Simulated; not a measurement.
CH₆F₂Si₂ (`C[SiH](F)[SiH2]F`) from Hartree–Fock to CCSD(T)

```xyz
11

C     0.605    1.428   -0.775
Si   -0.203   -0.244   -0.800
F     0.701   -1.264   -1.658
Si   -0.408   -1.160    1.361
F    -1.254   -0.122    2.254
H     1.600    1.381   -0.327
H     0.699    1.831   -1.786
H    -0.001    2.122   -0.185
H    -1.532   -0.171   -1.468
H    -1.126   -2.461    1.372
H     0.918   -1.339    2.012
```

Charge 0, multiplicity 1. The structure was optimised at the PBE0-D4/def2-TZVP level. It is one conformer, not always the lowest. Frozen core, restricted reference, the Gaussian-basis code of the program. CBS rows extrapolate triple and quadruple zeta; past MP2 they add the triple-zeta difference.

```csv
basis,HF (Eh),MP2 corr.,CCSD corr.,(T),CCSD(T) total
def2-SVP,-817.85042,-0.70535,-0.75618,-0.01500,-818.62160
def2-TZVPP,-818.37187,-0.91773,-0.96245,-0.03003,-819.36435
def2-QZVPP,-818.40200,-0.99731,–,–,–
CBS(def2),-818.40615,-1.05626,-1.10099,as TZ,-819.53717
```

Wall times of runs on this molecule (11 atoms): PBE0-D4/def2-SVP single point, 1.1 s; CCSD(T)/def2-SVP single point, 4.8 s; PBE0-D4/def2-TZVP relaxation, 21 s; CCSD(T)/def2-TZVPP single point, 2.7 min. They ran on 4 threads of Arm Neoverse V1. The hosts were shared, and the program was a development build.
